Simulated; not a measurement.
`FCc1ccccc1` and `N#Cc1ccccc1` differ in one atom or group.

PBE0-D4/def2-TZVP geometries, multiplicity 1. Each molecule was computed in one conformer, which needn't be the lowest.

```
                                          property  `FCc1ccccc1`
              HOMO–LUMO gap (PBE0/def2-TZVPP) / eV          6.80
                 HOMO energy (PBE/def2-TZVPP) / eV         -6.19
             HOMO energy (ωB97M-V/def2-TZVPP) / eV         -9.27
                LUMO energy (PBE0/def2-TZVPP) / eV         -0.39
size of the dipole moment (ωB97M-V/def2-TZVPP) / D          1.56
           HOMO–LUMO gap (ωB97M-V/def2-TZVPP) / eV         10.88
```

**Question.** What does the change do to each property? (Estimate.)

**Answer.** Computed: 
```
                                          property  `N#Cc1ccccc1`  shift
              HOMO–LUMO gap (PBE0/def2-TZVPP) / eV           6.24  -0.56
                 HOMO energy (PBE/def2-TZVPP) / eV          -6.84  -0.65
             HOMO energy (ωB97M-V/def2-TZVPP) / eV          -9.86  -0.59
                LUMO energy (PBE0/def2-TZVPP) / eV          -1.59  -1.20
size of the dipole moment (ωB97M-V/def2-TZVPP) / D           4.64   3.08
           HOMO–LUMO gap (ωB97M-V/def2-TZVPP) / eV          10.28  -0.60
```

With PBE0 the HOMO falls by 0.65 eV and the LUMO falls by 1.20 eV, so the gap narrows by about 0.55 eV. PBE moves the HOMO by -0.65 eV and ωB97M-V by -0.59 eV. Dipoles are sizes alone; their direction can turn.

Positive LUMOs are unbound, so they and the gaps depend on the basis.

Wall-clock times of runs on species here (13 to 15 atoms): PBE0-D4/def2-TZVPP single point (2 runs), 7 to 12 s each on 2 to 4 threads, plus one NVIDIA H100 GPU for one of the runs; PBE0-D4/def2-TZVP vibrational analysis (2 runs), 1.7 to 10 min each on 2 to 4 threads, plus one NVIDIA H100 GPU for one of the runs. They ran on AMD EPYC 7R13 or Arm Neoverse V1. The hosts and some GPUs were shared, and the program was a development build.
